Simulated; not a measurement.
Isomers of C2H6B4 (singlet), relaxed with PBE0-D4/def2-SVP; total energies from the program at CCSD(T)/def2-TZVP.

| isomer | description | energy (Eh) |
| --- | --- | --- |
| A | closo-1,6-C2B4 (C₂H₆B₄) | -178.82805 |
| B | closo-1,2-C2B4 (C2H6B4) | -178.81486 |

Correlated methods freeze 6 core orbitals.

Task: Work out the relative energies (1 Eh = 2625.5 kJ/mol) and the Boltzmann populations at 1200 K from electronic energies alone (R = 8.314 J/mol/K).

Result: ΔE: A 0.0, B 34.6 kJ/mol. RT = 9.98 kJ/mol. Factors exp(−ΔE/RT): A 1, B 0.0312; sum 1.031. Populations: A 97.0 %, B 3.0 %. Zero-point energy, vibrational entropy and symmetry numbers are left out and can shift these; an error of 4 kJ/mol changes a ratio by a factor of 1.5. Over the other density-functional and correlated levels in def2 sets, the gap between A and B ranges from 33 to 40 kJ/mol.

Timing: two timed runs behind this (CCSD(T)/def2-TZVP single point; inputs of 12 atoms) needed 56 s of wall time each, on 4 threads of Arm Neoverse V2. The hosts were shared with other jobs. The program was a development build.
